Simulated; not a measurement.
Reactions of C$_{2}$H$_{6}$SSi (`[SiH3]CC=S`).

Calculated with an electronic-structure code (gas phase, PBE0-D4/def2-TZVP geometries, no zero-point term in ΔE). CCSD(T)/CBS adds triple-zeta CCSD(T) − MP2 to the extrapolated MP2 energy (def2 sets, frozen cores). This one scheme is used for every species, atoms too. DFT in def2-TZVPP. No spin–orbit coupling; open shells (•) take unrestricted orbitals. Spin–orbit coupling would lower the free atoms: a little for C, S, Si. Elements past krypton have def2 core potentials. Bonds to Ga, Sn are less sure, by a few kJ/mol each and by 10 to 20 or more in all where they break to atoms, as the def2 sets lack core-valence functions. Scalar relativity is left out up to krypton. Each species was taken in one conformer, which may not be the lowest. Close contacts that the SMILES don't draw, and that count in the energies: S···Si 2.59 Å in `C1[SiH2]CS1`.

```tsv
reaction	ωB97M-V (kcal/mol)	CCSD/CBS(def2) (kcal/mol)	MP2/CBS(def2) (kcal/mol)
`[SiH3]CC=S` → 2 C• + 6 H• + S• + Si•	839.4	823.5	843.4
`[SiH3]CC=S` + `[NH2][GaH][SiH3]` → `[NH2][GaH][SiH2][SiH3]` + `CC=S`	-1.2	-2.3	-0.7
`[SiH3]CC=S` → `C1[SiH2]CS1`	-11.8	-10.8	-12.1
`[SiH3]CC=S` + `OB(O)O` → `OB(O)OC[SiH3]` + `C=S`	26.7	26.8	30.3
`[SiH3]CC=S` + `O[SiH2]O` → `O[SiH2]OC=S` + `C[SiH3]`	2.3	4.4	5.2
`[SiH3]CC=S` + NH₃ → `NC[SiH3]` + `C=S`	19.6	19.4	22.5
`[SiH3]CC=S` → `C=C([SiH3])S`	2.4	2.1	2.9
`[SiH3]CC=S` + `[SiH3][NH][SnH2][SiH3]` → `[SiH3][SiH2]CC=S` + `[SiH3][NH][SnH3]`	6.2	7.0	7.7
```

(1) Give the CCSD(T)/CBS values in the same order. (An estimate is asked.)

Largest T1 diagnostic: 0.016, for `C=S`.

Answers

(1) The program gave: 836.4, -2.4, -10.3, 27.2, 4.2, 20.1, 2.4, 6.7 kcal/mol.

Wall times of runs on species here (4 to 13 atoms): PBE0-D4/def2-TZVPP single point (17 runs), 0.46 to 6.5 s each on 2 to 4 threads, plus one NVIDIA H100 GPU for one of the runs; PBE0-D4/def2-TZVP vibrational analysis (12 runs), 7.5 s to 3.3 min each on 2 to 4 threads. They ran on various AMD EPYC and Arm Neoverse processors (where recorded). Some hosts and some GPUs were shared, so the times are rough. The program was a development build.
